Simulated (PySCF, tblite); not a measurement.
Isomers of C7H9O2 (doublet state). Calculated harmonic vibrations of the isolated species, GFN2-xTB (tblite), most abundant isotopes, no scaling. The method is semi-empirical: single wavenumbers can be off by several per cent or more. One conformer each. Open shells enter through the occupations alone, without spin polarisation, and single modes of such species can be off by tens of per cent.

Electronic energies: B3LYP/pcH-1 single points on the GFN2-xTB geometries (PySCF, gas phase).

```json
{"SMILES": "C=C(C)[C]1COCC1=O", "electronic energy, lowest = 0 (kcal/mol)": "6.9"}
{"SMILES": "CCC(=O)C(=O)[C@H]1[CH]C1", "electronic energy, lowest = 0 (kcal/mol)": "33.3"}
{"SMILES": "CC(=O)[C@@H]1C[CH]CC1=O", "electronic energy, lowest = 0 (kcal/mol)": "0.0"}
{"SMILES": "[H]/[C]=C\\[C@](C)(C=C)C(=O)O", "electronic energy, lowest = 0 (kcal/mol)": "34.4"}
```

Question: How do GFN2-xTB zero-point energies change the relative energies?

Answer: 
```tsv
SMILES	ZPE (kcal/mol)	of it from modes above 1550 cm⁻¹	electronic (kcal/mol)	with ZPE, lowest = 0 (kcal/mol)	lowest mode (cm⁻¹)	rings
CC(=O)[C@@H]1C[CH]CC1=O	87.9	43.3	0.0	0.0	47	1
C=C(C)[C]1COCC1=O	88.3	40.8	6.9	7.3	68	1
CCC(=O)C(=O)[C@H]1[CH]C1	87.4	44.0	33.3	32.8	30	1
[H]/[C]=C\[C@](C)(C=C)C(=O)O	86.7	47.6	34.4	33.2	29	0
```

The zero-point energies span 1.6 kcal/mol, from `[H]/[C]=C\[C@](C)(C=C)C(=O)O` to `C=C(C)[C]1COCC1=O`. The order is unchanged.

Question: And how do the electronic energies of GFN2-xTB itself compare?

Answer: `CC(=O)[C@@H]1C[CH]CC1=O` 5.5; `C=C(C)[C]1COCC1=O` 0.0; `CCC(=O)C(=O)[C@H]1[CH]C1` 46.6; `[H]/[C]=C\[C@](C)(C=C)C(=O)O` 49.0 kcal/mol, lowest = 0. Against the energies above, taken from the same isomer `CC(=O)[C@@H]1C[CH]CC1=O`, the largest difference is 12.4 kcal/mol.

Question: What do entropy and thermal enthalpy add at 298.15 K and 1 bar (rigid rotor, harmonic oscillator, one conformer each)?

Answer: 
```tsv
SMILES	point group	symmetry number	S (cal/(mol K))	H − H(0) (kcal/mol)	ZPE + H − H(0) − TS (kcal/mol)
CC(=O)[C@@H]1C[CH]CC1=O	C1	1	96.5	6.47	65.6
C=C(C)[C]1COCC1=O	Cs	1	95.4	6.39	66.2
CCC(=O)C(=O)[C@H]1[CH]C1	C1	1	102.8	6.99	63.7
[H]/[C]=C\[C@](C)(C=C)C(=O)O	C1	1	101.1	7.10	63.7
```

S holds R ln(2S + 1) for the spin.

Wall times with 18 atoms in the input: PySCF (4 runs), 2.8 to 4 min each. They ran on one thread of Intel Xeon at 2.5 GHz or Intel Xeon at 2.7 GHz. The hosts were shared with other jobs, which can slow a run.
